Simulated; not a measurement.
`CC[Si]C` + NH₃ → `CC[Si]N` + CH₄  (ligand exchange at the Si–C bond)

Program: an electronic-structure code. Geometries: PBE0-D4/def2-TZVP. ΔE: electronic, gas phase. CCSD(T)/CBS adds triple-zeta CCSD(T) − MP2 to the extrapolated MP2 energy (def2 sets, frozen cores). This one scheme is used for every species. DFT in def2-TZVPP. HSE06 is defined as in plane-wave codes. One conformer a species, not always the lowest.

| level | ΔE (kcal/mol) | difference from CCSD(T)/CBS |
| --- | --- | --- |
| revPBE-D4 | -30.6 | 0.3 |
| B2PLYP | -32.5 | -1.6 |
| PBE-QIDH | -31.4 | -0.5 |
| PBE | -31.2 | -0.3 |
| revPBE | -30.7 | 0.2 |
| BLYP | -32.7 | -1.8 |
| r2SCANh | -32.2 | -1.3 |
| HSE06 | -31.0 | -0.1 |
| RPA@PBE/def2-TZVPP | -30.5 | 0.4 |
| HF/def2-SVP | -32.1 | -1.2 |
| CCSD(T)/def2-SVP | -32.6 | -1.7 |
| HF/def2-TZVPP | -32.0 | -1.1 |
| MP2/def2-TZVPP | -31.9 | -1.0 |
| CCSD(T)/def2-TZVPP | -30.9 | 0.0 |
| HF/def2-QZVPP | -32.0 | -1.1 |
| MP2/CBS(def2) | -31.8 | -0.9 |
| CCSD(T)/CBS | -30.9 | 0 |

Largest T1 diagnostic among the species: 0.013.

At CCSD(T), def2-SVP lies −1.7 kcal/mol from the extrapolated value and def2-TZVPP +0.0 kcal/mol. Leaving LDA and LC-ωPBE aside and taking each functional with its dispersion term where it has one, the values, not all of them listed here, spread over 2.1 kcal/mol, from CAM-B3LYP-D4 to revPBE-D4. LDA lies −1.2 kcal/mol from PBE without D4.

CCSD(T)/CBS has its own doubt, a few kJ/mol and more with outer-core shells, so smaller differences from it don't rank the levels.

Wall times of runs on species here (4 to 12 atoms): LC-wPBE/def2-TZVPP single point, 0.75 s; PBE-D4/def2-TZVPP single point (4 runs), 0.3 to 3.9 s each; CCSD(T)/def2-QZVPP single point (2 runs), 4.8 to 10 s each; PBE0-D4/def2-TZVP vibrational analysis (4 runs), 1.7 s to 4.2 min each. They ran on 2 threads of AMD EPYC 7R13 (where recorded). Some hosts were shared, so the times are rough. The program was a development build.
